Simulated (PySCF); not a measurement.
Al(H)3(OMe2) (C2H9AlO), SMILES COC.[AlH3] (of its parts, which are bonded in the computed structure), neutral, multiplicity 1.

Geometry: B3LYP-D3(BJ)/def2-SVP. The structure was generated by enumeration; whether it is a known compound was not checked.

Two levels are set side by side: TDA-PBE/def2-SVPD (PySCF) and TDA-CAM-B3LYP/def2-SVPD (PySCF). Vertical, same geometry. The lowest singlet is HOMO→LUMO 99 % with PBE and HOMO→LUMO+1 51 %, HOMO→LUMO 39 % with the other functional; states are paired by order. Differences are taken from unrounded values.

```tsv
quantity	TDA-CAM-B3LYP
lowest singlet excitation (eV)	6.55
lowest triplet excitation (TDA) (eV)	6.08
first bright state (f over 0.05) (eV)	7.27
its oscillator strength	0.09
```

What does TDA-PBE give, and how far is it from TDA-CAM-B3LYP? (An estimate is asked for; the answer gives what the named calculation found.)


```
quantity                               TDA-PBE  TDA-PBE minus TDA-CAM-B3LYP
-------------------------------------  -------  ---------------------------
lowest singlet excitation (eV)            5.44                        -1.11
lowest triplet excitation (TDA) (eV)      5.20                        -0.88
first bright state (f over 0.05) (eV)     6.93                        -0.34
its oscillator strength                   0.08                        -0.01
```

Functionals without exact exchange tend to place singlet excitations lower, as here. Differences between two approximate levels are no errors against the true value.

Rough cost on one machine, each run with all the roots and properties that it gave: TDA-CAM-B3LYP against TDA-PBE about 5 times.
